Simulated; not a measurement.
Fractional charge and spin in the 6p shell of radon: the spin-up occupation runs from 2 to 3 and the spin-down occupation from 1 to 2; the fullest corner is Rn+, [Hg] 6p(up 3, down 2). Method: scalar-relativistic Kohn-Sham, LDA (Slater exchange, Perdew-Wang correlation), spin-polarised, spherical densities, finite nucleus; Fermi nuclear charge, rms radius of each element as measured or else 0.836 A^(1/3) + 0.57 fm; computed with a radial shooting solver on a logarithmic mesh with Libxc functionals. Energy (eV) above the fullest corner. The planes named below are the two flat planes that join the four corners, with an edge along up + down = one added electron.

down \ up,2,2.5,3
1,50.572,34.173,20.142
1.5,34.495,20.598,8.990
2,20.749,9.274,0.000

Corners above the fullest one (they belong to Rn2+ and the next ion): (up 3, down 1) 20.142 eV, (up 2, down 2) 20.749 eV, (up 2, down 1) 50.572 eV. With half an added electron in each spin the energy lies 0.153 eV from the planes, and with half an added electron in spin up alone -1.184 eV. The planes are only a guide here: the flat-plane condition holds for ground states with one frontier orbital, while this shell is degenerate and averaged over m.

Run times: 9 timed runs behind this took 0.3 to 0.32 s of wall time each (median 0.31 s), on one thread (processor not recorded).
